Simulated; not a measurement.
Consider the redistribution: `C[O][Al]([OH])[O][SiH3]` + `C[O][Zn][OH]` → `C[O][Al]([OH])[OH]` + `C[O][Zn][O][SiH3]`.

Isolated molecules relaxed with PBE0-D4/def2-TZVP; ΔE leaves out vibrations. CBS: MP2 limit from def2 TZ/QZ plus the TZ coupled-cluster correction, frozen cores. Functionals use def2-TZVPP. Scalar relativity is left out up to krypton. Each species was taken in one conformer, which may not be the lowest.

```json
{"level": "r2SCAN-D4", "ΔE (kJ/mol)": "2.8"}
{"level": "BHLYP-D4", "ΔE (kJ/mol)": "1.7"}
{"level": "BLYP", "ΔE (kJ/mol)": "4.6"}
{"level": "r2SCAN", "ΔE (kJ/mol)": "2.3"}
{"level": "CCSD/def2-SVP", "ΔE (kJ/mol)": "-11.6"}
{"level": "MP2/def2-TZVPP", "ΔE (kJ/mol)": "-0.2"}
{"level": "CCSD/def2-TZVPP", "ΔE (kJ/mol)": "-0.4"}
{"level": "CCSD(T)/def2-TZVPP", "ΔE (kJ/mol)": "-0.2"}
```

What does CCSD(T)/CBS give? (Best estimate.)

The calculation gave: +0.6 kJ/mol. The listed levels differ from it by 2.2, 1.1, 4.0, 1.7, -12.2, -0.8, -1.0, -0.8 kJ/mol.

Largest T1 diagnostic among the species: 0.017.

Leaving LDA and LC-ωPBE aside and taking each functional with its dispersion term where it has one, the values, not all of them listed here, spread over 6.0 kJ/mol, from PBE-QIDH to BLYP-D4. From BLYP to BHLYP (50 % exact exchange), in def2-TZVPP and without D4, ΔE moves by −4.0 kJ/mol.

CCSD(T)/CBS has its own doubt, a few kJ/mol, so smaller differences from it don't rank the levels.

Wall-clock times of runs on species here (8 to 13 atoms): BLYP-D4/def2-TZVPP single point (4 runs), 1.4 to 2.5 s each on 2 to 4 threads, plus one NVIDIA H100 GPU for 2 of the runs; PBE0-D4/def2-TZVP vibrational analysis (4 runs), 61 s to 1.9 min each on 2 to 4 threads, plus one NVIDIA H100 GPU for 2 of the runs. They ran on AMD EPYC 7R13 or Arm Neoverse V1. The hosts and some GPUs were shared, so the times are rough. The program was a development build.
